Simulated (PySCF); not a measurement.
Compound: C3H9BFN.
SMILES with atom numbers: `[BH2:1][NH:2][C@H:3]([CH3:4])[CH2:5][F:6]` (hydrogens: H7, H8 on B1; H9 on N2; H10 on C3; H11, H12, H13 on C4; H14, H15 on C5)

Level of theory: core-valence-separated Tamm–Dancoff BHandHLYP/aug-pcX-1 (pcseg-1 on H) in PySCF, non-relativistic, gas phase, PBE0-D3(BJ)/def2-SVP geometry. The energies are unshifted.

Give energies, oscillator strengths and core holes at the C K edge.

```
E (eV)       f  core hole on  main final orbital
285.43  0.0123            C4       LUMO+1 (39 %)
285.99  0.0246            C4       LUMO+2 (34 %)
286.26  0.0164            C4              spread
286.76  0.0158            C4              spread
286.89  0.0011            C4              spread
286.92  0.0522            C5              spread
286.99  0.0292            C3       LUMO+2 (31 %)
287.22  0.0018            C3       LUMO+1 (42 %)
287.27  0.0068            C4              spread
287.41  0.0043            C4       LUMO+4 (31 %)
287.54  0.0007            C3         LUMO (54 %)
287.74  0.0262            C3              spread
287.77  0.0204            C5         LUMO (43 %)
287.78  0.0039            C4       LUMO+3 (36 %)
287.86  0.0012            C4       LUMO+8 (42 %)
```

The first line with a tenth or more of the strongest one's intensity is at 285.43 eV (f = 0.012), with the hole on C4 (methyl carbon). The strongest listed is at 286.92 eV (f = 0.052; C5).

List the nitrogen K-edge absorption lines.

```tsv
E (eV)	f	core hole on	main final orbital
398.72	0.0310	N2	LUMO+1 (43 %)
399.92	0.0216	N2	LUMO (34 %)
401.72	0.0010	N2	LUMO+2 (66 %)
401.98	0.0054	N2	LUMO+3 (34 %)
402.09	0.0011	N2	LUMO+4 (55 %)
402.31	0.0027	N2	LUMO+3 (46 %)
402.52	0.0080	N2	spread
```

The first line with a tenth or more of the strongest one's intensity is at 398.72 eV (f = 0.031), with the hole on N2 (boron-bound nitrogen). It is also the strongest listed.

What does the B 1s absorption edge look like?

| E (eV) | f | core hole on | main final orbital |
| --- | --- | --- | --- |
| 186.80 | 0.0780 | B1 | LUMO+1 (32 %) |
| 190.38 | 0.0092 | B1 | LUMO (41 %) |
| 190.84 | 0.0121 | B1 | LUMO+3 (44 %) |
| 191.25 | 0.0049 | B1 | spread |
| 191.35 | 0.0079 | B1 | LUMO+1 (34 %) |
| 191.78 | 0.0026 | B1 | LUMO+5 (37 %) |
| 192.15 | 0.0051 | B1 | LUMO+6 (62 %) |

The first line with a tenth or more of the strongest one's intensity is at 186.80 eV (f = 0.078), with the hole on B1 (three-coordinate boron). It is also the strongest listed.

Roots within 0.03 eV whose holes lie on the same, on equivalent or on shared atoms are summed into one line, and the highest roots are left out, as the search may have cut off their partners. Final orbitals are the ground state's empty Kohn–Sham orbitals.

What are the wavelength and the wavenumber of the 285.99 eV line?

λ = 12398.42 eV Å/285.99 eV = 43.353 Å; 2.3067 × 10⁶ cm⁻¹.

The list ends where the root search ended, not at a threshold.

Rough CPU time on one thread of a shared machine: about 40 s.

Shape of the structure used: `[BH2:1][NH:2][C@H:3]([CH3:4])[CH2:5][F:6]`: B1–N2–C3–C4 -126°, N2–C3–C5–F6 180°.

One conformer stands for the species.

Time and hardware: the PySCF run behind this (15 atoms in its input) needed 38 s on one thread (processor not recorded).
